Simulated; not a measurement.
The numbers below are computed, except where a source is named.
All-electron atom: No III in [Rn] 5f14.

Level of theory: scalar-relativistic Kohn-Sham, r2SCAN, spin-unpolarised, spherical densities, finite nucleus; meta-GGA in the generalised Kohn-Sham scheme; Fermi nuclear charge, rms radius 5.9 fm (estimated from 0.836 A^(1/3) + 0.57 fm) (a radial shooting solver on a logarithmic mesh with Libxc functionals).

Energy parts (eV):
| part | energy |
|---|---|
| total | -994450.69 |
| kinetic | 1229022.72 |
| electron-nucleus | -2571384.52 |
| Hartree | 363458.37 |
| exchange-correlation | -15547.26 |

Orbitals (lengths in bohr, moments of r in powers of bohr; r(max) is where P^2 peaks):
orbital  occ.  eigenvalue (eV)   <1/r>    r(max)
1s          2        -150110.3   149.8  0.006631
2s          2        -29297.85   35.42   0.04083
2p          6        -23321.72   27.63   0.03612
3s          2        -7657.445   12.90    0.1165
3p          6        -6032.038   10.76    0.1220
3d         10        -4839.252   9.830    0.1005
4s          2        -2079.779   5.650    0.2584
4p          6        -1549.996   4.821    0.2812
4d         10        -1093.072   4.341    0.2838
4f         14        -637.6852   3.995    0.2425
5s          2        -492.2810   2.611    0.5250
5p          6        -322.6066   2.209    0.5891
5d         10        -164.4780   1.861    0.6544
6s          2         -80.1923   1.100     1.101
6p          6         -41.5365  0.8340     1.352
5f         14         -20.9583   1.288    0.7832

The highest occupied level is 5f at -20.958 eV. The density falls to 0.001 e/bohr^3 at r = 3.40 bohr. For comparison, the ionisation energy in NIST's Atomic Spectra Database is 25.8 eV (semi-empirical). In exact Kohn-Sham theory the highest level is minus the ionisation energy, but local and semilocal functionals leave it too shallow, through self-interaction and a potential that decays too fast; potentials with the right tail come closer. The electron density at the nucleus is 1.636e+07 e/bohr^3 (large components only).

Beside tabulated values, note that scalar-relativistic runs lack spin-orbit coupling.

The run behind this took 0.16 s of wall time on one thread (processor not recorded).
